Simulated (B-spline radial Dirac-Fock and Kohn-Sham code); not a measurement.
## Magnetic form factor of the 5d shell of Fr¹⁵⁺

System: Fr¹⁵⁺ in the configuration [Xe] 4f14 5d4.

The run's input, task.json:

```json
{"items": [{
  "Z": 87,
  "q": 15,
  "cfg": [[1, 0, 2], [2, 0, 2], [2, 1, 6], [3, 0, 2], [3, 1, 6], [3, 2, 10], [4, 0, 2], [4, 1, 6], [4, 2, 10], [4, 3, 14], [5, 0, 2], [5, 1, 6], [5, 2, 4]],
  "A": 223,
  "rrms": 5.6951,
  "do": ["scatter"],
  "s": [0.0, 0.08, 0.1, 0.12, 0.14, 0.17, 0.2, 0.24, 0.29, 0.35, 0.42, 0.5, 0.6, 0.72, 0.86, 1.03, 1.23, 1.47, 1.76, 2.11, 2.53, 3.02, 3.62],
  "pz": [0, 0.1, 0.2, 0.3, 0.4, 0.5, 0.6, 0.8, 1.0, 1.2, 1.4, 1.6, 1.8, 2.0, 2.5, 3.0, 4.0, 5.0, 7.0, 10.0, 15.0, 20.0, 30.0, 40.0, 60.0, 100.0],
  "hv_scatter": [1000, 2000, 5000, 17479.3, 30000, 50000, 200000, 500000]
}]}
```

Run with: `python xray_run.py task.json out`

Level of theory: relativistic Hartree-Fock (Dirac-Fock) wave functions, averaged over the configuration; a radial B-spline solver. ⟨j_K⟩ is the integral of the 5d radial density with the spherical Bessel function j_K(4πsr), s = sin θ/λ.

| s (Å⁻¹) | ⟨j0⟩ | ⟨j2⟩ | ⟨j4⟩ |
| --- | --- | --- | --- |
| 0 | 1.0000 | 0.0000 | 0.0000 |
| 0.08 | 0.9566 | 0.0172 | 0.0001 |
| 0.1 | 0.9329 | 0.0265 | 0.0002 |
| 0.12 | 0.9046 | 0.0375 | 0.0005 |
| 0.14 | 0.8721 | 0.0499 | 0.0009 |
| 0.17 | 0.8163 | 0.0708 | 0.0020 |
| 0.2 | 0.7538 | 0.0935 | 0.0036 |
| 0.24 | 0.6627 | 0.1251 | 0.0070 |
| 0.29 | 0.5426 | 0.1635 | 0.0136 |
| 0.35 | 0.3997 | 0.2029 | 0.0254 |
| 0.42 | 0.2493 | 0.2334 | 0.0439 |
| 0.5 | 0.1136 | 0.2433 | 0.0691 |
| 0.6 | 0.0076 | 0.2207 | 0.1003 |
| 0.72 | -0.0380 | 0.1605 | 0.1266 |
| 0.86 | -0.0237 | 0.0814 | 0.1319 |
| 1.03 | 0.0189 | 0.0143 | 0.1058 |
| 1.23 | 0.0457 | -0.0112 | 0.0574 |
| 1.47 | 0.0382 | 0.0003 | 0.0132 |

Radial moments of the shell: ⟨r²⟩ = 0.9380, ⟨r⁴⟩ = 1.249, ⟨r⁶⟩ = 2.197 in powers of bohr.

Values without a named source are computed, but for edge energies of neutral atoms, which are taken from tables.
